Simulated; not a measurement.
`[Cl][Ag]` + `C[S][Zn][SH]` → `C[S][Ag]` + `[SH][Zn][Cl]` at 500 K and 1 bar (redistribution).

Computed with an electronic-structure code on PBE0-D4/def2-TZVP structures; ΔE is electronic, products minus reactants. CCSD(T)/CBS adds triple-zeta CCSD(T) − MP2 to the extrapolated MP2 energy (def2 sets, frozen cores). def2 core potentials past Kr. For Ag outer-core shells are correlated without core-valence functions, which leaves a few kJ/mol of doubt a bond. Scalar relativity is left out up to krypton. Each species was taken in one conformer, which may not be the lowest.

```json
{"species": "`[Cl][Ag]`", "CCSD(T)/CBS energy (Eh)": "-606.73060", "H − E (kJ/mol)": "19.0", "S (J/(mol·K))": "265.0"}
{"species": "`C[S][Zn][SH]`", "CCSD(T)/CBS energy (Eh)": "-2614.45500", "H − E (kJ/mol)": "169.7", "S (J/(mol·K))": "422.2"}
{"species": "`C[S][Ag]`", "CCSD(T)/CBS energy (Eh)": "-584.56425", "H − E (kJ/mol)": "130.4", "S (J/(mol·K))": "346.9"}
{"species": "`[SH][Zn][Cl]`", "CCSD(T)/CBS energy (Eh)": "-2636.62673", "H − E (kJ/mol)": "55.8", "S (J/(mol·K))": "341.8"}
```

H − E and S are ideal-gas, rigid-rotor, harmonic terms from PBE0-D4/def2-TZVP, for one conformer and one mirror image of each species. 1 Eh = 2625.50 kJ/mol, R = 8.31446 J/(mol·K).

Task: By hand: ΔE, ΔH, ΔS and ΔG.

Result: ΔE = (-584.56425) + (-2636.62673) − (-606.73060) − (-2614.45500) = -0.00538 Eh = -14.1 kJ/mol. Δ(H − E) = 130.4 + 55.8 − 19.0 − 169.7 = -2.5, so ΔH = -16.6 kJ/mol. ΔS = 346.9 + 341.8 − 265.0 − 422.2 = 1.5 J/(mol·K). ΔG = -16.6 − 500 × (1.5)/1000 = -17.4 kJ/mol.

Task: By hand: the equilibrium constant, and the temperature at which ΔG would vanish if ΔH and ΔS stayed fixed.

Result: log₁₀ K = −ΔG/(RT ln 10) = 1.8. ΔH and −TΔS have one sign here, so there is no such temperature. One of them is within its doubt of zero, so this could turn.

The number of gas molecules stays the same, so ΔS is small and ΔH decides. A doubt of 5 kJ/mol in ΔE shifts log₁₀ K by 0.5 here. Other conformers and mirror images would add mixing entropy, several J/(mol·K) or more a flexible species. These are equilibria of isolated gas molecules and say nothing of rates. Largest T1 diagnostic: 0.022 (customary marks: 0.02 for closed shells, 0.045 for open ones).

Wall-clock times of runs on species here (2 to 8 atoms): PBE0-D4/def2-TZVP relaxation (4 runs), 5.5 to 59 s each; PBE0-D4/def2-TZVP vibrational analysis (4 runs), 13 to 87 s each. They ran on 2 to 4 threads of AMD EPYC 7R13 or Arm Neoverse V2 (where recorded). Some hosts were shared, and the program was a development build.
